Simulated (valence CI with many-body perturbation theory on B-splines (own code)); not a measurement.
## E1 line list for Rg⁹⁶⁺

Computed by valence CI with perturbative core correlation (CI+MBPT): five valence electrons over a frozen Dirac-Fock core [Ne], a basis of 9 s, 9 p, 8 d, 6 f, 3 g, 1 h functions for each j, with the one-electron correlation potential Σ1 (screened to all orders), the two-electron term Σ2, the three-electron term Σ3, Breit, model QED; selected single and double excitations, second order for the rest (own B-spline code, finite nucleus).

No measured spectrum was set against this ion. As an estimate, large intervals hold to a few tenths of a per cent, small ones and those within an open d or f shell to about a per cent. Among the levels kept, up to 620 cm⁻¹ of a level comes from second order outside the variational space, and about a tenth of that is noise between levels of different J, which matters for small intervals. The start configuration was taken from a lighter ion of the sequence.

Lines 151 to 200 of 223 in falling wavelength, among levels below 4306.4 eV, chosen from the strongest by gf and those to the six lowest levels. Wavelengths and rates use the calculated energies. Electric multipoles are in the length gauge, E1 and E2 with the static RPA response of the core. Weak lines are less certain than strong ones. Lines between different terms over intervals too small for the method are left out, as are lines whose strength nearly cancels. The highest levels of a list are the least certain.

Levels are named by their leading jj configuration (3d3/2^4 stands for four electrons in 3d with j = 3/2), which in mixed levels can hold well under half, so a name can repeat and another be missing. Letters in brackets count levels of one name in rising energy.

| λ vac (nm) | Upper | Lower | A (s⁻¹) | S (a.u.) |
| --- | --- | --- | --- | --- |
| 1.282 | (3s^2 3p1/2 3d3/2 3d5/2) J=3/2 [a] | (3s^2 3p1/2 3p3/2 3d3/2) J=3/2 [a] | 4.49e+11 | 1.87e-03 |
| 1.263 | (3s^2 3p1/2 3d3/2 3d5/2) J=5/2 [a] | (3s 3p1/2^2 3p3/2^2) J=5/2 | 1.04e+11 | 6.19e-04 |
| 1.263 | (3s^2 3p1/2 3p3/2 3d5/2) J=3/2 [b] | (3s^2 3p1/2 3p3/2^2) J=3/2 | 2.49e+09 | 9.90e-06 |
| 1.260 | (3s^2 3p1/2 3d3/2 3d5/2) J=7/2 [a] | (3s 3p1/2^2 3p3/2^2) J=5/2 | 1.39e+11 | 1.10e-03 |
| 1.259 | (3s^2 3p1/2 3p3/2 3d5/2) J=1/2 | (3s^2 3p1/2 3p3/2^2) J=3/2 | 3.77e+11 | 7.42e-04 |
| 1.247 | (3s 3p1/2^2 3p3/2 3d5/2) J=3/2 [b] | (3s 3p1/2^2 3p3/2^2) J=5/2 | 1.54e+11 | 5.90e-04 |
| 1.146 | (3s 3p1/2^2 3d3/2^2) J=3/2 | (3s^2 3p1/2 3p3/2^2) J=1/2 | 2.97e+07 | 8.81e-08 |
| 1.117 | (3s 3p1/2^2 3d3/2^2) J=3/2 | (3s^2 3p1/2 3p3/2^2) J=5/2 | 4.55e+07 | 1.25e-07 |
| 1.101 | (3s 3p1/2^2 3d3/2^2) J=3/2 | (3s^2 3p1/2 3p3/2^2) J=3/2 | 2.62e+06 | 6.92e-09 |
| 1.099 | (3s 3p1/2^2 3d3/2^2) J=5/2 | (3s^2 3p1/2 3p3/2^2) J=5/2 | 3.93e+07 | 1.55e-07 |
| 1.089 | (3s 3p1/2^2 3d3/2^2) J=1/2 | (3s^2 3p1/2 3p3/2^2) J=1/2 | 1.02e+07 | 1.30e-08 |
| 1.084 | (3s 3p1/2^2 3d3/2^2) J=5/2 | (3s^2 3p1/2 3p3/2^2) J=3/2 | 2.34e+08 | 8.84e-07 |
| 1.049 | (3s 3p1/2^2 3d3/2^2) J=1/2 | (3s^2 3p1/2 3p3/2^2) J=3/2 | 7.25e+07 | 8.27e-08 |
| 0.6623 | (3s^2 3p1/2 3p3/2^2) J=3/2 | (3s^2 3p1/2^2 3d5/2) J=5/2 | 3.31e+07 | 1.90e-08 |
| 0.6567 | (3s^2 3p1/2 3p3/2^2) J=5/2 | (3s^2 3p1/2^2 3d5/2) J=5/2 | 2.62e+09 | 2.19e-06 |
| 0.5127 | (3s^2 3p1/2 3p3/2^2) J=3/2 | (3s^2 3p1/2^2 3d3/2) J=3/2 | 1.03e+08 | 2.75e-08 |
| 0.5094 | (3s^2 3p1/2 3p3/2^2) J=5/2 | (3s^2 3p1/2^2 3d3/2) J=3/2 | 6.28e+10 | 2.46e-05 |
| 0.5036 | (3s^2 3p1/2 3p3/2^2) J=1/2 | (3s^2 3p1/2^2 3d3/2) J=3/2 | 7.20e+09 | 9.07e-07 |
| 0.4779 | (3s 3p1/2^2 3p3/2 3d3/2) J=5/2 [a] | (3s^2 3p1/2^2 3d5/2) J=5/2 | 9.24e+08 | 2.98e-07 |
| 0.4774 | (3s 3p1/2^2 3p3/2 3d3/2) J=3/2 [a] | (3s^2 3p1/2^2 3d5/2) J=5/2 | 1.75e+09 | 3.77e-07 |
| 0.4743 | (3s 3p1/2^2 3p3/2 3d3/2) J=7/2 | (3s^2 3p1/2^2 3d5/2) J=5/2 | 2.34e+11 | 9.85e-05 |
| 0.4700 | (3s 3p1/2^2 3p3/2 3d3/2) J=3/2 [b] | (3s^2 3p1/2^2 3d5/2) J=5/2 | 2.53e+10 | 5.18e-06 |
| 0.4698 | (3s^2 3p1/2 3d3/2^2) J=5/2 | (3s^2 3p1/2^2 3d5/2) J=5/2 | 2.57e+10 | 7.87e-06 |
| 0.4615 | (3s 3p1/2^2 3p3/2 3d3/2) J=5/2 [b] | (3s^2 3p1/2^2 3d5/2) J=5/2 | 1.36e+10 | 3.95e-06 |
| 0.4482 | (3s^2 3p1/2 3d3/2^2) J=3/2 | (3s^2 3p1/2^2 3d5/2) J=5/2 | 2.55e+10 | 4.54e-06 |
| 0.3948 | (3s 3p1/2^2 3p3/2 3d3/2) J=5/2 [a] | (3s^2 3p1/2^2 3d3/2) J=3/2 | 5.24e+11 | 9.56e-05 |
| 0.3945 | (3s 3p1/2^2 3p3/2 3d3/2) J=3/2 [a] | (3s^2 3p1/2^2 3d3/2) J=3/2 | 3.38e+12 | 4.09e-04 |
| 0.3943 | (3s 3p1/2^2 3p3/2 3d5/2) J=5/2 | (3s^2 3p1/2^2 3d5/2) J=5/2 | 1.18e+13 | 2.15e-03 |
| 0.3940 | (3s 3p1/2^2 3p3/2^2) J=5/2 | (3s^2 3p1/2^2 3p3/2) J=3/2 | 1.60e+13 | 2.89e-03 |
| 0.3937 | (3s 3p1/2^2 3p3/2 3d3/2) J=1/2 [a] | (3s^2 3p1/2^2 3d3/2) J=3/2 | 5.59e+11 | 3.37e-05 |
| 0.3928 | (3s 3p1/2^2 3p3/2 3d5/2) J=7/2 [a] | (3s^2 3p1/2^2 3d5/2) J=5/2 | 1.52e+12 | 3.63e-04 |
| 0.3917 | (3s 3p1/2^2 3p3/2 3d5/2) J=3/2 [a] | (3s^2 3p1/2^2 3d5/2) J=5/2 | 8.32e+12 | 9.88e-04 |
| 0.3904 | (3s 3p1/2^2 3p3/2 3d5/2) J=7/2 [b] | (3s^2 3p1/2^2 3d5/2) J=5/2 | 3.99e+13 | 9.37e-03 |
| 0.3900 | (3s^2 3p1/2 3p3/2 3d3/2) J=3/2 [a] | (3s^2 3p1/2^2 3p3/2) J=3/2 | 1.47e+13 | 1.72e-03 |
| 0.3894 | (3s 3p1/2^2 3p3/2 3d3/2) J=3/2 [b] | (3s^2 3p1/2^2 3d3/2) J=3/2 | 1.94e+13 | 2.26e-03 |
| 0.3892 | (3s^2 3p1/2 3d3/2^2) J=5/2 | (3s^2 3p1/2^2 3d3/2) J=3/2 | 1.05e+13 | 1.84e-03 |
| 0.3886 | (3s^2 3p1/2 3d3/2 3d5/2) J=5/2 [a] | (3s^2 3p1/2^2 3d5/2) J=5/2 | 1.24e+12 | 2.15e-04 |
| 0.3885 | (3s^2 3p1/2 3p3/2 3d3/2) J=5/2 [a] | (3s^2 3p1/2^2 3p3/2) J=3/2 | 7.19e+10 | 1.25e-05 |
| 0.3883 | (3s^2 3p1/2 3p3/2 3d3/2) J=1/2 [a] | (3s^2 3p1/2^2 3p3/2) J=3/2 | 1.66e+13 | 9.62e-04 |
| 0.3883 | (3s^2 3p1/2 3d3/2 3d5/2) J=7/2 [a] | (3s^2 3p1/2^2 3d5/2) J=5/2 | 4.01e+12 | 9.28e-04 |
| 0.3872 | (3s^2 3p1/2 3p3/2 3d3/2) J=1/2 [b] | (3s^2 3p1/2^2 3p3/2) J=3/2 | 4.98e+12 | 2.85e-04 |
| 0.3870 | (3s 3p1/2^2 3p3/2 3d5/2) J=3/2 [b] | (3s^2 3p1/2^2 3d5/2) J=5/2 | 2.29e+13 | 2.62e-03 |
| 0.3870 | (3s^2 3p1/2 3p3/2 3d3/2) J=3/2 [b] | (3s^2 3p1/2^2 3p3/2) J=3/2 | 1.83e+13 | 2.10e-03 |
| 0.3867 | (3s 3p1/2^2 3p3/2 3d3/2) J=1/2 [b] | (3s^2 3p1/2^2 3d3/2) J=3/2 | 4.90e+13 | 2.80e-03 |
| 0.3866 | (3s^2 3p1/2 3d3/2 3d5/2) J=5/2 [b] | (3s^2 3p1/2^2 3d5/2) J=5/2 | 1.12e+13 | 1.92e-03 |
| 0.3863 | (3s^2 3p1/2 3d3/2 3d5/2) J=3/2 [a] | (3s^2 3p1/2^2 3d5/2) J=5/2 | 3.61e+12 | 4.10e-04 |
| 0.3836 | (3s 3p1/2^2 3p3/2 3d3/2) J=5/2 [b] | (3s^2 3p1/2^2 3d3/2) J=3/2 | 1.91e+14 | 3.20e-02 |
| 0.3793 | (3s^2 3p1/2 3p3/2 3d3/2) J=5/2 [b] | (3s^2 3p1/2^2 3p3/2) J=3/2 | 1.68e+14 | 2.71e-02 |
| 0.3768 | (3s^2 3p1/2 3d3/2 3d5/2) J=5/2 [c] | (3s^2 3p1/2^2 3d5/2) J=5/2 | 2.96e+14 | 4.70e-02 |
| 0.3767 | (3s^2 3p1/2 3d3/2 3d5/2) J=7/2 [b] | (3s^2 3p1/2^2 3d5/2) J=5/2 | 2.58e+14 | 5.45e-02 |

Cost: the run behind this needed 3.8 min on one thread of Intel Xeon Platinum 8259CL (Skylake/Cascade Lake). The host was shared with other jobs, which can slow a run.
